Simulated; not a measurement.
Valence configurations of Rf I (all share [Rn]). All-electron calculation, Dirac Kohn-Sham, BLYP, spin-unpolarised, spherical densities, finite nucleus; open shells are shared between the two j in proportion to 2j + 1; Fermi nuclear charge, rms radius 5.95 fm (estimated from 0.836 A^(1/3) + 0.57 fm). Program: a radial shooting solver on a logarithmic mesh with Libxc functionals. Energies are relative to 5f14 6d2 7s2; eigenvalues in eV.

valence               E (eV)  e(5f5/2)  e(5f7/2)  e(6d3/2)  e(6d5/2)  e(7p1/2)
5f14 6d2 7s2           0.000   -18.525   -15.543    -2.615    -1.745         -
5f14 6d1.5 7s2 7p0.5   0.532   -19.850   -16.866    -3.553    -2.602    -2.416
5f14 6d3 7s1           3.701   -17.885   -14.904    -2.348    -1.536         -
5f13.5 6d3 7s1.5       9.609   -20.663   -17.622    -2.916    -1.966         -
5f14 6d2 7p2           9.781   -21.800   -18.815    -5.232    -4.196    -3.499
5f13 6d3 7s2          16.814   -23.639   -20.537    -3.615    -2.521         -
5f13 6d2 7s2 7p1      19.049   -26.608   -23.502    -5.771    -4.519    -3.116
5f13 6d4 7s1          20.068   -22.734   -19.635    -3.152    -2.129         -
5f13 6d5              23.487   -22.028   -18.930    -2.826    -1.865         -
5f12 6d2 7s2 7p2      45.512   -35.221   -31.992    -9.280    -7.670    -4.337

NIST lists [Rn] 5f14 6d2 7s2 as the ground configuration; this level of theory agrees among the configurations tried. The energies are those of spherical spin-averaged densities, not of single terms.

Timing: 10 timed runs behind this took 0.21 to 0.25 s of wall time each (median 0.23 s), on one thread (processor not recorded).
